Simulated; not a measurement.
Born–Oppenheimer molecular dynamics of Ge2H6 (8 atoms, charge 0, multiplicity 1). It starts from a relaxed structure.

Computed with RKS PBE/def2-SVP.

```yaml
ensemble: NVT, Nosé–Hoover chain
time_step: 1 fs
steps_asked: 166
set_temperature: 500 K
thermostat: time constant 100 fs, chain length 3 (defaults)
masses: H 2.014 u
seed: 985184
```

First frame:

```xyz
8
Properties=species:S:1:pos:R:3
Ge 0.000 0.000 -0.018
Ge 0.001 0.000 2.419
H -1.435 -0.236 2.961
H 0.923 -1.124 2.963
H 0.513 1.361 2.963
H 1.441 0.198 -0.560
H -0.892 1.148 -0.562
H -0.549 -1.347 -0.562
```

(1) What does the run give?

(2) What happens to the structure?

(3) How do temperature and energy run in time?

Answers

(1) The run went to its last step.

- steps done: 166
- time covered: 166 fs
- mean temperature over the second half: 355 K
- spread of the potential energy over the second half: 13.8 meV per atom
- mean potential energy of the second half above the start: 35.6 meV per atom

The conserved energy stayed within 0.46 meV per atom of its start (net change 0.27 meV per atom), so the integration is sound. The mean temperature of the second half is 29 % below the set value. A run of 0.17 ps of so small a system gives no equilibrium averages.

(2) The same pairs are bonded in the first frame and the last. Pairs count as bonded within 1.25 times the sum of covalent radii (0.12 Å more for H–H). The details hang on the random start.

(3) 
```tsv
time (fs)	T (K)	potential energy less start (eV)	conserved less start (meV/atom)
0.0	500	0.000	0.00
13.0	173	0.256	0.13
26.0	315	0.151	0.17
39.0	88	0.335	0.30
52.0	305	0.177	0.23
65.0	216	0.267	0.24
78.0	431	0.119	0.11
91.0	305	0.251	0.10
104.0	306	0.267	0.18
117.0	326	0.293	0.32
130.0	361	0.292	0.35
143.0	379	0.318	0.33
156.0	274	0.415	0.32
```

The run took 3.5 min on 2 threads of Arm Neoverse V1, on a shared host, peak memory 0.13 GiB.
